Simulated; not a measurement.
Polarisabilities and homonuclear dispersion coefficients (atomic units). Calculated with a radial shooting solver on a logarithmic mesh with Libxc functionals: scalar-relativistic Kohn-Sham, LB94 model potential, spin-unpolarised, spherical densities, finite nucleus; Fermi nuclear charge, rms radius of each element as measured or else 0.836 A^(1/3) + 0.57 fm. Response by self-consistent Sternheimer equations with the Hartree and adiabatic LDA kernel, the relativistic mass of each level held fixed and spin-orbit coupling left out. For heavy and open-shell atoms this level of theory can miss by tens of per cent. "Uncoupled" leaves out the induced potential. Quadrupole and octupole values are given only where no p, d or f shell is open.

| species | configuration | alpha1 (bohr^3) | alpha1, uncoupled | C6 | recommended alpha1 |
|---|---|---|---|---|---|
| I3+ | [Kr] 4d10 5s2 5p2 | 9.418 | 16.13 | 52.46 | - |
| S | [Ne] 3s2 3p4 | 20.06 | 30.57 | 137.3 | 19.4 +/- 0.1 |
| Zr | [Kr] 4d2 5s2 | 91.51 | 179.5 | 1142 | 112 +/- 13 |
| Kr+ | [Ar] 3d10 4s2 4p5 | 10.65 | 16.63 | 65.18 | - |
| Tc | [Kr] 4d5 5s2 | 57.37 | 114.3 | 600.0 | 79 +/- 10 |
| Ag3+ | [Kr] 4d8 | 4.067 | 6.107 | 18.56 | - |
| Ni | [Ar] 3d8 4s2 | 34.67 | 61.99 | 243.7 | 49 +/- 3 |
| Er | [Xe] 4f12 6s2 | 104.7 | 185.9 | 1317 | 150 +/- 10 |

Recommended values: Schwerdtfeger and Nagle, table of static dipole polarisabilities (2023 update), measured or computed.

Beside tabulated values, note that spin-unpolarised runs miss the spin-polarisation part of the exchange energy of open shells.

Time and hardware: 8 timed runs behind this took 0.3 to 4.1 s of wall time each (median 0.61 s), on one thread (processor not recorded).
